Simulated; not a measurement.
Values are calculated unless marked as measured or tabulated.
All-electron atom: Th I in [Rn] 6d2 7s2 (the NIST ground configuration). Code: a radial shooting solver on a logarithmic mesh with Libxc functionals. Model: Dirac Kohn-Sham, PBE, spin-unpolarised, spherical densities, point nucleus; open shells are shared between the two j in proportion to 2j + 1.

X-ray form factor f0, the Fourier transform of the density (f0(0) = 90):

| sin(theta)/lambda (1/angstrom) | f0 (electrons) |
|---|---|
| 0.05 | 88.129 |
| 0.1 | 83.919 |
| 0.15 | 79.304 |
| 0.2 | 74.929 |
| 0.25 | 70.823 |
| 0.3 | 66.984 |
| 0.4 | 60.151 |
| 0.5 | 54.302 |
| 0.6 | 49.192 |
| 0.8 | 40.790 |
| 1 | 34.407 |
| 1.25 | 28.273 |
| 1.5 | 23.462 |
| 2 | 17.171 |

The run behind this took 3.6 s (wall time) on one thread (processor not recorded).
